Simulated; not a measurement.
Reactions of F$_{2}$H$_{5}$NO$_{2}$Si$_{2}$ (`O[SiH2]N[Si](O)(F)F`).

Computed with an electronic-structure code on PBE0-D4/def2-TZVP structures; ΔE is electronic, products minus reactants. CBS: MP2 limit from def2 TZ/QZ plus the TZ coupled-cluster correction, frozen cores. This one scheme is used for every species. Each species was taken in one conformer, which may not be the lowest.

Problem. Order these by ΔE at CCSD(T)/CBS, lowest first. (Estimate.)
A. `O[SiH2]N[Si](O)(F)F` + H₂S → `O[SiH2]S` + `N[Si](O)(F)F`
B. `O[SiH2]N[Si](O)(F)F` + `BBO` → `B[Si](O)(F)F` + `OBN[SiH2]O`
C. `O[SiH2]N[Si](O)(F)F` + `O[SiH]1C=N1` → `O[SiH2]N[SiH](O)F` + `O[Si]1(F)C=N1`
D. `O[SiH2]N[Si](O)(F)F` + `OCO` → `OCO[SiH2]O` + `N[Si](O)(F)F`
E. `O[SiH2]N[Si](O)(F)F` + `O[SiH2][SiH3]` → `O[SiH2][SiH](O)[SiH3]` + `N[Si](O)(F)F`
F. `O[SiH2]N[Si](O)(F)F` + `O[SiH](F)F` → `O[SiH2]O[SiH](F)F` + `N[Si](O)(F)F`
G. `O[SiH2]N[Si](O)(F)F` + `C[SiH2]N` → `C[SiH2]N[SiH2]O` + `N[Si](O)(F)F`
H. `O[SiH2]N[Si](O)(F)F` + acetonitrile → `C[Si](O)(F)F` + `N#CN[SiH2]O`

Solution. F (-53.1 kJ/mol), D (-35.2 kJ/mol), B (-21.9 kJ/mol), G (-4.5 kJ/mol), A (+6.7 kJ/mol), C (+29.9 kJ/mol), E (+82.6 kJ/mol), H (+101.7 kJ/mol).

Largest T1 diagnostic: 0.014, for `O[SiH]1C=N1`.

Wall-clock times of runs on species here: PBE0-D4/def2-TZVP vibrational analysis (14 runs), 2.9 s to 1.9 min each. They ran on 2 to 4 threads of various AMD EPYC, Arm Neoverse and Intel Xeon processors (where recorded). Some shared hosts; development build.
